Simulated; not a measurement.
All-electron atom: Md0.375+ in [Rn] 5f13 7s(up 1, down 0.625) (fractional occupations, a model configuration). All-electron calculation, scalar-relativistic Kohn-Sham, LDA (Slater exchange, Perdew-Wang correlation), spin-polarised, spherical densities, point nucleus; open shells are filled with parallel spins first (spin-orbit coupling, left out, can overturn this in heavy ions). Program: a radial shooting solver on a logarithmic mesh with Libxc functionals.

Unscreened Slater integrals over Kohn-Sham orbitals (hartree). They are taken over the spin-up orbitals.

integral      value
F0(7s,7s)   0.25134
F0(7s,5f)   0.32073
G3(7s,5f)  0.016037
F0(7s,6p)   0.31099
G1(7s,6p)  0.032278
F0(5f,5f)   0.84639
F2(5f,5f)   0.41306
F4(5f,5f)   0.26817
F6(5f,5f)   0.19647
F0(5f,6p)   0.64960
F2(5f,6p)   0.27613
G2(5f,6p)   0.17712
G4(5f,6p)   0.12992
F0(6p,6p)   0.56862
F2(6p,6p)   0.30841

Derived for the open shells (J is the average intra-shell exchange parameter used in DFT+U). 5f: F4/F2 = 0.649, F6/F2 = 0.476, J = (286 F2 + 195 F4 + 250 F6)/6435 = 0.03412 hartree.

Timing: the run behind this took 0.57 s (wall time) on one thread (processor not recorded).
